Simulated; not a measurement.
`[F][Zn][GeH]1[CH2][SiH2]1` + `CC(C)(C)O` → `CC(C)(C)[O][Zn][F]` + `[CH2]1[SiH2][GeH2]1`  (cleavage of the Zn–Ge bond)

Isolated molecules relaxed with PBE0-D4/def2-TZVP; ΔE leaves out vibrations. CBS: MP2 limit from def2 TZ/QZ plus the TZ coupled-cluster correction, frozen cores. DFT in def2-TZVPP. B3LYP here is the variant with VWN-RPA as its local correlation; programs differ in this. HSE06 is defined as in plane-wave codes. For Ge outer-core shells are correlated without core-valence functions, which leaves a few kJ/mol of doubt a bond. Scalar relativity is left out up to krypton. One conformer a species, not always the lowest.

`[F][Zn][GeH]1[CH2][SiH2]1`:

Cartesian coordinates in Å:
```
F 4.284 0.183 0.884
Zn 2.689 0.191 0.139
Ge 0.548 0.236 -0.795
C -0.844 -0.987 0.026
Si -1.355 0.773 0.401
H 0.421 0.257 -2.324
H -0.509 -1.614 0.847
H -1.426 -1.547 -0.701
H -1.249 1.214 1.811
H -2.559 1.294 -0.287
```

`CC(C)(C)O`:

Z-matrix (Å, degrees):
```
C
C 1 1.523
H 1 1.093 2 111.3
H 1 1.092 2 110.2 3 120.5
H 1 1.095 2 110.7 3 -119.7
C 2 1.517 1 110.8 3 -61.9
C 2 1.523 1 110.7 3 61.4
O 2 1.426 1 109.7 3 -177.5
H 6 1.092 2 110.2 1 -178.1
H 6 1.092 2 110.2 1 -58.7
H 6 1.092 2 110.8 1 61.6
H 7 1.093 2 111.3 1 -61.3
H 7 1.092 2 110.2 1 178.2
H 7 1.095 2 110.7 1 58.4
H 8 0.961 2 108.1 1 -60.8
```

`CC(C)(C)[O][Zn][F]`:

```xyz
16

C     0.414    0.865    1.493
C     0.013    0.130    0.221
C     0.500   -1.312    0.269
C     0.584    0.839   -1.000
O    -1.403    0.163    0.183
Zn   -2.323   -0.576   -1.127
F    -3.344   -1.265   -2.358
H     0.042    1.891    1.465
H     1.501    0.891    1.608
H    -0.018    0.368    2.364
H     1.588   -1.370    0.358
H     0.217   -1.844   -0.648
H     0.054   -1.832    1.120
H     0.198    1.859   -1.058
H     0.301    0.310   -1.919
H     1.675    0.882   -0.971
```

`[CH2]1[SiH2][GeH2]1`:

Cartesian coordinates in Å:
```
C -0.159 0.637 0.773
Si -0.106 0.585 -1.105
Ge 0.272 -1.246 0.229
H 0.633 1.172 1.290
H -1.124 0.782 1.252
H 1.017 1.290 -1.768
H -1.392 0.753 -1.821
H -0.823 -2.265 0.546
H 1.681 -1.708 0.602
```

```json
{"level": "LDA (SPW92)", "ΔE (kcal/mol)": "12.9", "difference from CCSD(T)/CBS": "0.8"}
{"level": "r2SCAN0-D4", "ΔE (kcal/mol)": "13.3", "difference from CCSD(T)/CBS": "1.2"}
{"level": "ωB97M-V", "ΔE (kcal/mol)": "12.9", "difference from CCSD(T)/CBS": "0.8"}
{"level": "revPBE", "ΔE (kcal/mol)": "15.1", "difference from CCSD(T)/CBS": "3.0"}
{"level": "B3LYP", "ΔE (kcal/mol)": "13.8", "difference from CCSD(T)/CBS": "1.7"}
{"level": "r2SCAN0", "ΔE (kcal/mol)": "13.6", "difference from CCSD(T)/CBS": "1.5"}
{"level": "HSE06", "ΔE (kcal/mol)": "15.0", "difference from CCSD(T)/CBS": "2.9"}
{"level": "LC-ωPBE", "ΔE (kcal/mol)": "11.5", "difference from CCSD(T)/CBS": "-0.6"}
{"level": "MP2/def2-TZVPP", "ΔE (kcal/mol)": "11.3", "difference from CCSD(T)/CBS": "-0.8"}
{"level": "SCS-MP2/def2-TZVPP", "ΔE (kcal/mol)": "10.4", "difference from CCSD(T)/CBS": "-1.7"}
{"level": "CCSD(T)/CBS", "ΔE (kcal/mol)": "12.1", "difference from CCSD(T)/CBS": "0"}
```

Largest T1 diagnostic among the species: 0.015.

Leaving LDA and LC-ωPBE aside and taking each functional with its dispersion term where it has one, the values, not all of them listed here, spread over 5.0 kcal/mol, from B97M-V to HSE06-D4. LDA lies −1.7 kcal/mol from PBE without D4. The D4 term adds −1.0 kcal/mol with B3LYP and −0.6 kcal/mol with PBE0; it sums over pairs of atoms, weighted by their polarisabilities, and B3LYP, whose exchange is more repulsive, gets the larger term. At CCSD(T), def2-SVP lies −2.6 kcal/mol from the extrapolated value and def2-TZVPP −1.4 kcal/mol.

CCSD(T)/CBS has its own doubt, a few kJ/mol and more with outer-core shells, so smaller differences from it don't rank the levels.

Wall-clock times of runs on species here (9 to 16 atoms): PBE0-D4/def2-TZVPP single point (4 runs), 2.4 to 6 s each on 2 to 4 threads, plus one NVIDIA H100 GPU for 2 of the runs; r2SCAN0-D4/def2-TZVPP single point (4 runs), 2.9 to 8 s each on 2 to 4 threads, plus one NVIDIA H100 GPU for 2 of the runs; B97M-V/def2-TZVPP single point (4 runs), 4.2 to 13 s each on 2 to 4 threads, plus one NVIDIA H100 GPU for 2 of the runs; wB97M-V/def2-TZVPP single point (4 runs), 4.7 to 19 s each on 2 to 4 threads, plus one NVIDIA H100 GPU for 2 of the runs; PBE0-D4/def2-TZVP relaxation (4 runs), 26 to 47 s each on 2 to 4 threads, plus one NVIDIA H100 GPU for 2 of the runs; CCSD(T)/def2-TZVPP single point (2 runs), 81 s to 17 min each on 4 threads. They ran on AMD EPYC 7R13 or Arm Neoverse V1 (where recorded). Some hosts and some GPUs were shared with other jobs. The program was a development build.
